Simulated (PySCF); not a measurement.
# Two-component Hartree-Fock for Po³⁹⁺ (polonium, charge +39)

Start: [Kr] 4d9; 4d3/2 filled at m_j = -1/2, +1/2, +3/2; 4d5/2 filled at m_j = -5/2, -3/2, -1/2, +1/2, +3/2, +5/2. Calculated with PySCF 2.14 in an uncontracted even-tempered set (16 s from 4.6 bohr⁻², ratio 2.8; 14 p from 5.9 bohr⁻², ratio 2.8; 9 d from 5.9 bohr⁻², ratio 2.8; 3 f from 27 bohr⁻², ratio 3): generalised Hartree-Fock with the X2C-1e Hamiltonian and a Gaussian nucleus; one run each with spin-orbit coupling (SO) screened by Boettger's factors, then bare. This is a chosen level, not necessarily the ground level.

```tsv
spinor shell	electrons	ε, screened SO (eV)	ε, bare SO (eV)	weight of nominal j (bare SO)	rms radius, bare SO (bohr)
1s1/2	2	-95257.4	-95254.9	1.000	0.0175
2s1/2	2	-18715.5	-18714.7	1.000	0.0707
2p1/2	2	-18028.5	-18083.5	1.000	0.0595
3s1/2	2	-5856.8	-5856.6	1.000	0.179
3p1/2	2	-5550.2	-5562.6	1.000	0.170
3p3/2	4	-4982.0	-4978.4	1.000	0.187
3d3/2	4	-4490.1	-4500.2	1.000	0.163
3d5/2	6	-4372.2	-4366.0	1.000	0.168
4s1/2	2	-2490.6	-2490.6	1.000	0.371
4p1/2	2	-2348.4	-2352.2	1.000	0.370
4p3/2	4	-2178.1	-2177.0	1.000	0.403
4d3/2	3	-1962.0	-1965.0	0.999	0.388
4d5/2	6	-1927.2	-1925.4	1.000	0.397
```

(1) Where does 2p3/2 lie, and what is the 2p spin-orbit splitting (bare SO)?

```
   quantity   screened SO       bare SO
E (hartree)  -21313.98624  -21316.50977
        M_J           3/2           3/2
       ⟨J²⟩         3.750         3.750
       ⟨L²⟩         6.149         6.159
       ⟨S²⟩         0.898         0.908
```

Each row is a mean over spinors that exchange with the open shell spreads.

Breit and QED terms are absent; they matter most for the inner s and p1/2 levels.

Densities and radii are taken from the X2C orbitals without a picture-change correction, which distorts them close to the nucleus.

Answers

(1) At -15554.3 eV, 2529.2 eV above 2p1/2.
